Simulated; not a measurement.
Born–Oppenheimer molecular dynamics of C2H7AlFN (12 atoms, charge 0, multiplicity 1). It goes on from the last frame of an earlier run, with new velocities.

These are results of an electronic-structure code, RKS PBE-D4/6-31G, not measurements.

* ensemble: NVE (velocity Verlet)
* time step: 0.5 fs
* steps asked: 130
* starting velocities drawn for: 500 K
* seed: 298052

Frames 1 fs apart, positions in Å, forces in eV/Å.

Velocities at 0 fs (Å/ps):

```
C 5.90 5.03 7.62
C -7.29 -7.23 3.48
N -4.32 4.29 -6.15
F 3.10 0.28 -1.55
Al -1.59 2.61 0.39
H -0.14 -14.71 -20.19
H 8.20 -41.40 -0.69
H -17.14 -3.52 -26.55
H 25.24 -9.99 -15.90
H 17.57 -19.31 -19.39
H 15.36 4.90 34.13
H 11.68 -24.44 20.41
```

```xyz
12
Properties=species:S:1:pos:R:3:forces:R:3 time_fs=0 energy_less_start_eV=0.000 T=500
C -1.116 0.655 0.410 2.19 4.85 0.13
C 0.221 0.092 0.249 0.37 -0.87 -0.58
N 1.057 0.024 1.274 0.13 -0.04 -1.26
F -0.766 0.304 -2.285 -1.03 0.87 -0.82
Al 0.517 -0.666 -1.694 0.42 -0.21 0.54
H -1.058 1.322 1.347 -0.66 -0.32 -0.92
H -1.827 -0.055 0.578 -2.51 -2.43 0.17
H -1.345 1.271 -0.566 0.12 -1.19 1.62
H 1.954 -0.362 0.956 0.23 0.17 1.21
H 0.882 0.388 2.227 0.23 -0.23 -0.22
H 0.035 -2.172 -1.515 0.04 -0.62 0.10
H 1.950 -0.291 -2.293 0.46 0.02 0.03
12
Properties=species:S:1:pos:R:3:forces:R:3 time_fs=1 energy_less_start_eV=-0.099 T=575
C -1.109 0.662 0.417 0.36 2.86 -0.62
C 0.214 0.084 0.253 0.50 -0.68 -0.92
N 1.053 0.028 1.267 1.65 -0.95 -2.11
F -0.763 0.305 -2.287 -1.07 0.90 -0.89
Al 0.516 -0.663 -1.693 0.50 -0.33 0.69
H -1.061 1.306 1.323 -0.68 0.24 -0.14
H -1.829 -0.106 0.578 -1.12 -0.92 -0.11
H -1.361 1.262 -0.584 0.27 -1.30 1.93
H 1.979 -0.371 0.946 -0.83 0.58 1.43
H 0.901 0.368 2.207 0.00 0.17 0.67
H 0.050 -2.171 -1.480 0.00 -0.62 0.05
H 1.964 -0.316 -2.273 0.43 0.05 0.01
12
Properties=species:S:1:pos:R:3:forces:R:3 time_fs=2 energy_less_start_eV=-0.106 T=581
C -1.102 0.671 0.424 -1.27 0.43 -1.43
C 0.207 0.076 0.255 0.58 -0.47 -1.19
N 1.050 0.032 1.259 2.58 -1.50 -2.44
F -0.761 0.306 -2.289 -1.09 0.91 -0.93
Al 0.514 -0.661 -1.692 0.59 -0.49 0.81
H -1.071 1.293 1.298 -0.67 0.94 0.89
H -1.843 -0.167 0.577 0.20 0.63 -0.31
H -1.375 1.240 -0.584 0.32 -1.18 1.90
H 1.996 -0.374 0.950 -1.37 0.74 1.39
H 0.919 0.350 2.194 -0.21 0.46 1.30
H 0.066 -2.175 -1.445 -0.01 -0.55 0.00
H 1.982 -0.339 -2.252 0.35 0.08 0.01
12
Properties=species:S:1:pos:R:3:forces:R:3 time_fs=3 energy_less_start_eV=-0.079 T=562
C -1.096 0.680 0.430 -2.16 -1.58 -1.91
C 0.201 0.068 0.257 0.60 -0.23 -1.36
N 1.049 0.034 1.249 2.88 -1.56 -1.87
F -0.759 0.307 -2.292 -1.08 0.89 -0.96
Al 0.513 -0.659 -1.691 0.69 -0.69 0.89
H -1.087 1.288 1.282 -0.66 1.48 1.74
H -1.854 -0.221 0.573 0.98 1.65 -0.33
H -1.386 1.207 -0.567 0.26 -0.83 1.49
H 2.001 -0.371 0.967 -1.38 0.67 1.11
H 0.936 0.336 2.193 -0.34 0.53 1.24
H 0.081 -2.184 -1.410 -0.01 -0.42 -0.07
H 2.003 -0.362 -2.232 0.22 0.10 0.02
12
Properties=species:S:1:pos:R:3:forces:R:3 time_fs=4 energy_less_start_eV=-0.104 T=580
C -1.092 0.688 0.435 -2.40 -2.79 -1.34
C 0.195 0.059 0.257 0.59 0.05 -1.40
N 1.049 0.036 1.238 2.55 -1.19 -0.50
F -0.758 0.309 -2.295 -1.04 0.85 -0.96
Al 0.512 -0.657 -1.690 0.80 -0.92 0.94
H -1.110 1.298 1.281 -0.61 1.47 1.82
H -1.857 -0.260 0.566 1.30 2.14 -0.25
H -1.394 1.166 -0.534 0.05 -0.24 0.62
H 1.992 -0.361 0.994 -0.87 0.35 0.64
H 0.949 0.327 2.203 -0.43 0.40 0.54
H 0.096 -2.197 -1.376 -0.01 -0.25 -0.15
H 2.027 -0.384 -2.211 0.06 0.11 0.04
12
Properties=species:S:1:pos:R:3:forces:R:3 time_fs=5 energy_less_start_eV=-0.122 T=593
C -1.090 0.694 0.438 -2.19 -3.25 0.43
C 0.190 0.050 0.256 0.61 0.36 -1.33
N 1.052 0.036 1.227 1.63 -0.56 1.08
F -0.757 0.311 -2.299 -0.98 0.79 -0.94
Al 0.512 -0.655 -1.688 0.90 -1.13 0.96
H -1.138 1.321 1.298 -0.47 0.84 1.06
H -1.847 -0.279 0.556 1.32 2.26 -0.10
H -1.402 1.123 -0.497 -0.33 0.53 -0.69
H 1.976 -0.348 1.028 0.13 -0.16 0.07
H 0.958 0.321 2.219 -0.52 0.25 -0.36
H 0.112 -2.213 -1.343 0.00 -0.06 -0.22
H 2.051 -0.406 -2.189 -0.11 0.13 0.06
12
Properties=species:S:1:pos:R:3:forces:R:3 time_fs=6 energy_less_start_eV=-0.055 T=542
C -1.089 0.698 0.442 -1.79 -3.17 2.47
C 0.185 0.042 0.255 0.70 0.68 -1.18
N 1.055 0.037 1.216 0.43 0.10 2.32
F -0.757 0.314 -2.303 -0.90 0.71 -0.90
Al 0.512 -0.654 -1.686 0.97 -1.31 0.95
H -1.171 1.352 1.324 -0.24 0.00 -0.01
H -1.824 -0.276 0.546 1.09 2.06 0.09
H -1.413 1.085 -0.466 -0.72 1.25 -2.01
H 1.961 -0.336 1.062 1.31 -0.74 -0.46
H 0.962 0.319 2.231 -0.59 0.15 -1.04
H 0.127 -2.229 -1.312 0.00 0.12 -0.30
H 2.074 -0.425 -2.167 -0.26 0.14 0.07
12
Properties=species:S:1:pos:R:3:forces:R:3 time_fs=7 energy_less_start_eV=0.006 T=497
C -1.090 0.699 0.448 -1.45 -2.46 3.43
C 0.181 0.034 0.252 0.84 0.99 -0.98
N 1.059 0.037 1.208 -0.29 0.44 2.92
F -0.757 0.317 -2.307 -0.80 0.62 -0.87
Al 0.512 -0.653 -1.684 1.00 -1.45 0.94
H -1.206 1.383 1.351 0.03 -0.71 -0.87
H -1.792 -0.254 0.536 0.59 1.51 0.31
H -1.431 1.059 -0.454 -0.81 1.55 -2.46
H 1.958 -0.331 1.091 1.92 -1.06 -0.77
H 0.961 0.317 2.233 -0.65 0.15 -1.35
H 0.142 -2.244 -1.284 -0.01 0.26 -0.37
H 2.094 -0.444 -2.145 -0.39 0.16 0.07
12
Properties=species:S:1:pos:R:3:forces:R:3 time_fs=8 energy_less_start_eV=-0.026 T=519
C -1.092 0.698 0.456 -1.24 -1.03 2.79
C 0.177 0.027 0.248 1.03 1.27 -0.78
N 1.063 0.038 1.200 0.01 0.26 2.90
F -0.758 0.321 -2.312 -0.69 0.51 -0.82
Al 0.512 -0.653 -1.681 0.98 -1.52 0.91
H -1.240 1.408 1.369 0.29 -1.14 -1.36
H -1.754 -0.217 0.529 -0.25 0.50 0.55
H -1.456 1.047 -0.464 -0.39 1.31 -1.68
H 1.973 -0.336 1.114 1.43 -0.91 -0.86
H 0.953 0.317 2.223 -0.66 0.21 -1.29
H 0.157 -2.257 -1.260 -0.02 0.37 -0.43
H 2.111 -0.461 -2.121 -0.48 0.18 0.06
12
Properties=species:S:1:pos:R:3:forces:R:3 time_fs=9 energy_less_start_eV=-0.027 T=519
C -1.095 0.696 0.467 -0.87 0.87 1.28
C 0.174 0.021 0.244 1.20 1.50 -0.58
N 1.067 0.038 1.195 0.94 -0.29 2.37
F -0.759 0.324 -2.318 -0.57 0.40 -0.77
Al 0.513 -0.653 -1.678 0.91 -1.54 0.89
H -1.272 1.422 1.375 0.50 -1.30 -1.48
H -1.718 -0.177 0.528 -1.42 -0.98 0.75
H -1.486 1.048 -0.490 0.26 0.82 -0.32
H 2.001 -0.350 1.129 0.24 -0.44 -0.83
H 0.939 0.320 2.200 -0.62 0.32 -0.87
H 0.172 -2.266 -1.239 -0.04 0.43 -0.47
H 2.123 -0.476 -2.098 -0.53 0.21 0.04
12
Properties=species:S:1:pos:R:3:forces:R:3 time_fs=10 energy_less_start_eV=0.078 T=440
C -1.099 0.695 0.478 -0.35 2.45 -0.26
C 0.173 0.017 0.240 1.33 1.67 -0.37
N 1.071 0.039 1.192 1.75 -0.89 1.47
F -0.761 0.328 -2.324 -0.43 0.28 -0.72
Al 0.514 -0.654 -1.675 0.78 -1.50 0.85
H -1.300 1.423 1.367 0.65 -1.19 -1.28
H -1.696 -0.145 0.534 -2.50 -2.39 0.85
H -1.512 1.056 -0.520 0.80 0.34 0.84
H 2.032 -0.368 1.135 -0.89 0.07 -0.73
H 0.920 0.325 2.170 -0.54 0.48 -0.14
H 0.186 -2.271 -1.224 -0.07 0.45 -0.50
H 2.130 -0.489 -2.074 -0.53 0.23 0.01
12
Properties=species:S:1:pos:R:3:forces:R:3 time_fs=11 energy_less_start_eV=0.140 T=393
C -1.103 0.696 0.490 -0.27 2.57 -1.57
C 0.172 0.013 0.235 1.37 1.77 -0.13
N 1.076 0.039 1.190 2.08 -1.34 0.43
F -0.762 0.332 -2.330 -0.28 0.16 -0.65
Al 0.515 -0.655 -1.671 0.60 -1.41 0.78
H -1.320 1.414 1.346 0.70 -0.77 -0.74
H -1.698 -0.136 0.547 -2.72 -2.70 0.79
H -1.531 1.068 -0.542 1.12 -0.03 1.55
H 2.054 -0.385 1.135 -1.59 0.43 -0.59
H 0.895 0.335 2.138 -0.42 0.63 0.66
H 0.200 -2.271 -1.213 -0.10 0.43 -0.52
H 2.132 -0.500 -2.049 -0.48 0.26 -0.02
```

Of the whole run (65 fs, mean temperature of the second half 534 K): The conserved energy stayed within 0.32 meV per atom of its start (net change -0.15 meV per atom), so the integration is sound. A run of 0.065 ps of so small a system gives no equilibrium averages. Limits of this set-up: no polarisation functions.

The run took 9.5 min on 1 thread of Intel(R) Xeon(R) Platinum 8259CL CPU @ 2.50GHz (Skylake/Cascade Lake), on a shared host, peak memory 0.14 GiB.
